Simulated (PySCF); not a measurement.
C$_{7}$H$_{15}$, charge +1, singlet, at a GFN2-xTB geometry (a state made from the parent by changing its charge). Base run: PySCF with HF/STO-3G.

The PySCF input:
```python
from pyscf import gto, scf

mol = gto.M(
    atom='''
C     3.277904   -0.658784   -0.147975
C     2.417740    0.446063    0.191996
C     1.256030    0.348610    1.008346
C     0.270624    0.089152   -0.209985
C    -1.160491    0.165201    0.332533
C    -2.145597   -0.154466   -0.795152
C    -3.571575   -0.092304   -0.258768
H     2.942749   -1.616496    0.243580
H     4.260830   -0.427247    0.288466
H     3.485902   -0.713984   -1.219843
H     2.641777    1.406227   -0.263368
H     1.219701   -0.505826    1.679462
H     0.953194    1.268175    1.502373
H     0.388692    0.839474   -0.992595
H     0.456643   -0.898661   -0.629017
H    -1.365154    1.163267    0.720078
H    -1.288288   -0.551536    1.144235
H    -2.027510    0.564413   -1.606884
H    -1.947585   -1.151305   -1.191238
H    -3.801766    0.899337    0.121351
H    -4.267031   -0.321962   -1.061972
H    -3.719960   -0.814711    0.539412
''',
    basis='sto-3g',
    charge=1,
    spin=0,
    verbose=4,
)

mf = scf.RHF(mol)
mf.kernel()
mo_i, mo_e, stable_i, stable_e = mf.stability(internal=True, external=True, return_status=True, nroots=6, tol=1e-6)
print('internally stable:', stable_i, ' externally stable:', stable_e)
if not stable_e:
    umf = mf.to_uhf() if not hasattr(mf, 'xc') else mf.to_uks()
    umf.scf_summary = {}
    umf.kernel(umf.make_rdm1(mo_e, umf.mo_occ))
mf.analyze()
```

The bond that is stretched is that between atoms 8 and 1. A test that says stable can miss a lower solution.

The base run was repeated with changes; each row names its change, and settings that it needs were set with it.

| change | ΔE vs base (mEh) | <S^2> | E after following the instability (Eh) | <S^2> there | HOMO-LUMO gap (eV) | stability test says |
|---|---|---|---|---|---|---|
| base | 0.000 | 0.000 | - | - | 12.15 | stable |
| bond × 1.25 | 43.596 | 0.000 | - | - | 12.18 | stable |
| bond × 1.5 | 123.3 | 0.000 | -270.22761 | 0.17 | 12.20 | external instability |
| bond × 1.8 | 219.8 | 0.000 | -270.17968 | 0.74 | 11.79 | external instability |
| bond × 2.2 | 321.6 | 0.000 | -270.16296 | 0.95 | 9.37 | external instability |
| bond × 3.0 | 426.0 | 0.000 | -270.15874 | 1.01 | 5.31 | external instability |

Where a bond breaks into two radicals, a solution with restricted orbitals usually stops being the lowest and lies too high; an unrestricted one lies lower at the price of spin contamination, which <S^2> shows.
